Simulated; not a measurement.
Reactions of C₃H₇FO, SMILES `CCOCF`.

Calculated with an electronic-structure code (gas phase, PBE0-D4/def2-TZVP geometries, no zero-point term in ΔE). CBS: MP2 limit from def2 TZ/QZ plus the TZ coupled-cluster correction, frozen cores. This one scheme is used for every species. Functionals use def2-TZVPP. Elements past krypton have def2 core potentials. For In, Ti outer-core shells are correlated without core-valence functions, which leaves a few kJ/mol of doubt a bond. Scalar relativity is left out up to krypton. One conformer a species, not always the lowest. Close contacts that the SMILES don't draw, and that count in the energies: Cl···B 2.13 Å in `BC(Cl)CC`.

```csv
reaction,B2PLYP (kJ/mol),CCSD/CBS(def2) (kJ/mol)
`CCOCF` + `O[Si](O)(O)O` → `CCO[Si](O)(O)O` + `OCF`,16,15
`CCOCF` + NH₃ → `NCOCF` + CH₄,4,10
`CCOCF` + `FC[SiH3]` → `FC[SiH2]CF` + `CCO`,-6,-11
`CCOCF` + `BCCl` → `BC(Cl)CC` + `OCF`,-44,-46
`CCOCF` + `[OH][In]([OH])[OH]` → `C[O][In]([OH])[OH]` + `COCF`,74,78
`CCOCF` + `[OH][Ti]([SH])([Cl])[Cl]` → `C[O][Ti]([SH])([Cl])[Cl]` + `COCF`,36,45
`CCOCF` + `C#N` → `CCOCC#N` + H–F,-20,-27
`CCOCF` + `C=C(O)S` → `C=C(O)SCF` + `CCO`,3,2
```

Problem. Give the CCSD(T)/CBS values in the same order. (Best estimate.)

Solution. The program gave: 15, 10, -11, -53, 78, 43, -29, -1 kJ/mol.

Largest T1 diagnostic: 0.026, for `[OH][Ti]([SH])([Cl])[Cl]`, so its coupled-cluster energy is less sure.

Wall-clock times of runs on species here (2 to 15 atoms): PBE0-D4/def2-TZVPP single point (22 runs), 0.15 to 9 s each on 2 to 4 threads, plus one NVIDIA H100 GPU for 3 of the runs; PBE0-D4/def2-TZVP vibrational analysis (14 runs), 1.2 s to 4.6 min each on 2 to 4 threads. They ran on various AMD EPYC, Arm Neoverse and Intel Xeon processors (where recorded). Some hosts and some GPUs were shared, and the program was a development build.
